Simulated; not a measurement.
Born–Oppenheimer molecular dynamics of Cl2H2OSn (6 atoms, charge 0, multiplicity 1). It starts from a relaxed structure.

The calculation used an electronic-structure code, RKS PBE0-D4/def2-SVP.

```yaml
ensemble: NVT, Nosé–Hoover chain
time_step: 0.5 fs
steps_asked: 150
set_temperature: 1000 K
thermostat: time constant 20 fs, chain length 5
seed: 74621
```

Frames 0.5 fs apart, positions in Å, forces in eV/Å.

Velocities at 35 fs (Å/ps):

```
Sn 0.26 0.22 -0.39
O 0.72 1.44 -7.07
H 8.71 -18.24 7.59
Cl -1.86 1.43 1.44
Cl 2.06 -3.14 1.01
H -57.56 29.11 64.51
```

```xyz
6
Properties=species:S:1:pos:R:3:forces:R:3 time_fs=35 energy_less_start_eV=0.357 T=1056
Sn -0.165 -0.191 -0.065 0.10 1.65 -1.96
O -0.468 -0.364 1.792 0.16 -0.21 2.08
H 0.239 -0.097 2.396 -0.18 0.06 -0.09
Cl 2.179 0.243 -0.431 -1.04 -0.44 0.08
Cl -1.226 1.883 -0.757 0.56 -0.87 0.25
H -1.212 -1.392 -0.650 0.39 -0.19 -0.36
6
Properties=species:S:1:pos:R:3:forces:R:3 time_fs=35.5 energy_less_start_eV=0.390 T=1002
Sn -0.165 -0.191 -0.065 0.10 1.68 -2.00
O -0.468 -0.364 1.789 0.34 -0.16 2.36
H 0.243 -0.106 2.399 -0.35 0.00 -0.24
Cl 2.178 0.244 -0.430 -1.03 -0.45 0.07
Cl -1.224 1.882 -0.757 0.55 -0.84 0.23
H -1.241 -1.378 -0.618 0.38 -0.24 -0.42
6
Properties=species:S:1:pos:R:3:forces:R:3 time_fs=36 energy_less_start_eV=0.424 T=944
Sn -0.164 -0.191 -0.065 0.10 1.70 -2.04
O -0.468 -0.363 1.786 0.48 -0.12 2.59
H 0.246 -0.115 2.402 -0.48 -0.03 -0.36
Cl 2.177 0.245 -0.430 -1.02 -0.45 0.06
Cl -1.223 1.880 -0.756 0.55 -0.80 0.22
H -1.268 -1.364 -0.587 0.38 -0.29 -0.48
6
Properties=species:S:1:pos:R:3:forces:R:3 time_fs=36.5 energy_less_start_eV=0.457 T=886
Sn -0.164 -0.191 -0.065 0.08 1.70 -2.07
O -0.467 -0.362 1.783 0.56 -0.11 2.76
H 0.249 -0.124 2.405 -0.55 -0.04 -0.42
Cl 2.176 0.245 -0.429 -1.01 -0.46 0.05
Cl -1.222 1.878 -0.756 0.54 -0.77 0.21
H -1.295 -1.351 -0.557 0.38 -0.32 -0.52
6
Properties=species:S:1:pos:R:3:forces:R:3 time_fs=37 energy_less_start_eV=0.490 T=829
Sn -0.164 -0.190 -0.066 0.05 1.68 -2.10
O -0.466 -0.362 1.781 0.58 -0.11 2.85
H 0.249 -0.133 2.406 -0.56 -0.03 -0.43
Cl 2.175 0.246 -0.428 -1.00 -0.47 0.04
Cl -1.221 1.877 -0.755 0.54 -0.74 0.19
H -1.321 -1.339 -0.528 0.39 -0.33 -0.56
6
Properties=species:S:1:pos:R:3:forces:R:3 time_fs=37.5 energy_less_start_eV=0.520 T=776
Sn -0.164 -0.190 -0.066 0.00 1.65 -2.12
O -0.466 -0.361 1.779 0.53 -0.14 2.87
H 0.249 -0.143 2.406 -0.50 0.00 -0.37
Cl 2.174 0.246 -0.427 -0.99 -0.47 0.03
Cl -1.220 1.875 -0.754 0.53 -0.70 0.18
H -1.346 -1.327 -0.500 0.42 -0.34 -0.59
6
Properties=species:S:1:pos:R:3:forces:R:3 time_fs=38 energy_less_start_eV=0.548 T=726
Sn -0.164 -0.190 -0.067 -0.05 1.61 -2.12
O -0.465 -0.360 1.778 0.43 -0.18 2.82
H 0.247 -0.152 2.405 -0.37 0.05 -0.26
Cl 2.172 0.247 -0.427 -0.97 -0.48 0.02
Cl -1.219 1.873 -0.754 0.52 -0.67 0.16
H -1.371 -1.316 -0.474 0.45 -0.33 -0.62
6
Properties=species:S:1:pos:R:3:forces:R:3 time_fs=38.5 energy_less_start_eV=0.576 T=677
Sn -0.164 -0.190 -0.067 -0.12 1.56 -2.12
O -0.464 -0.360 1.776 0.27 -0.23 2.71
H 0.245 -0.162 2.404 -0.20 0.11 -0.11
Cl 2.171 0.247 -0.426 -0.96 -0.48 0.01
Cl -1.217 1.871 -0.753 0.52 -0.63 0.15
H -1.394 -1.306 -0.449 0.49 -0.32 -0.64
6
Properties=species:S:1:pos:R:3:forces:R:3 time_fs=39 energy_less_start_eV=0.603 T=629
Sn -0.164 -0.189 -0.068 -0.20 1.50 -2.10
O -0.463 -0.359 1.776 0.08 -0.29 2.55
H 0.242 -0.171 2.403 0.01 0.17 0.08
Cl 2.169 0.248 -0.425 -0.94 -0.48 0.00
Cl -1.216 1.869 -0.753 0.51 -0.60 0.13
H -1.416 -1.296 -0.426 0.54 -0.30 -0.66
6
Properties=species:S:1:pos:R:3:forces:R:3 time_fs=39.5 energy_less_start_eV=0.630 T=580
Sn -0.163 -0.189 -0.068 -0.28 1.43 -2.07
O -0.462 -0.359 1.776 -0.12 -0.34 2.36
H 0.239 -0.180 2.401 0.22 0.23 0.28
Cl 2.168 0.248 -0.424 -0.92 -0.49 -0.01
Cl -1.215 1.867 -0.752 0.50 -0.56 0.12
H -1.437 -1.287 -0.404 0.59 -0.27 -0.68
6
Properties=species:S:1:pos:R:3:forces:R:3 time_fs=40 energy_less_start_eV=0.657 T=534
Sn -0.163 -0.188 -0.069 -0.36 1.36 -2.02
O -0.462 -0.358 1.776 -0.29 -0.38 2.18
H 0.236 -0.188 2.401 0.41 0.28 0.45
Cl 2.166 0.249 -0.424 -0.90 -0.49 -0.02
Cl -1.213 1.865 -0.751 0.49 -0.52 0.10
H -1.456 -1.279 -0.383 0.64 -0.25 -0.69
6
Properties=species:S:1:pos:R:3:forces:R:3 time_fs=40.5 energy_less_start_eV=0.681 T=491
Sn -0.163 -0.188 -0.069 -0.44 1.30 -1.96
O -0.461 -0.358 1.776 -0.41 -0.41 2.04
H 0.235 -0.196 2.401 0.55 0.31 0.57
Cl 2.164 0.249 -0.423 -0.88 -0.49 -0.03
Cl -1.212 1.863 -0.751 0.47 -0.48 0.09
H -1.474 -1.271 -0.365 0.69 -0.22 -0.71
```

Of the whole run (75 fs, mean temperature of the second half 928 K): The conserved energy stayed within 0.16 meV per atom of its start (net change 0.15 meV per atom), so the integration is sound. A run of 0.075 ps of so small a system gives no equilibrium averages.

Run time: 12 min on 1 thread of Intel(R) Xeon(R) Platinum 8375C CPU @ 2.90GHz (Ice Lake), on a shared host, peak memory 0.21 GiB.
